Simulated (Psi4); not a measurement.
Cl$_{3}$Si, doublet, geometry from GFN2-xTB.

Here is a job for Psi4.
```
memory 2 GB

molecule {
0 2
  Si    0.30534902    0.30108305    0.30322167
  Cl   -0.85134863   -0.87589088    1.47732074
  Cl    1.47133362   -0.85554212   -0.88186222
  Cl   -0.87144888    1.48348225   -0.84517049
}

set basis def2-tzvpd
set reference uhf
set freeze_core true

energy('mp2')
print_variables()
```

Question: What does this run give for the number of basis functions, nuclear repulsion energy, SCF-reference <S^2>, total energy, MP2 correlation energy?

Answer: 
```json
{
  "number_of_basis_functions": "181",
  "nuclear_repulsion_energy": "325.1371 Eh",
  "SCF-reference <S^2>": "0.755",
  "total_energy": "-1668.2516 Eh",
  "MP2 correlation energy": "-0.6479 Eh"
}
```

These values belong to the state on which the SCF converged, which isn't shown to be the lowest.
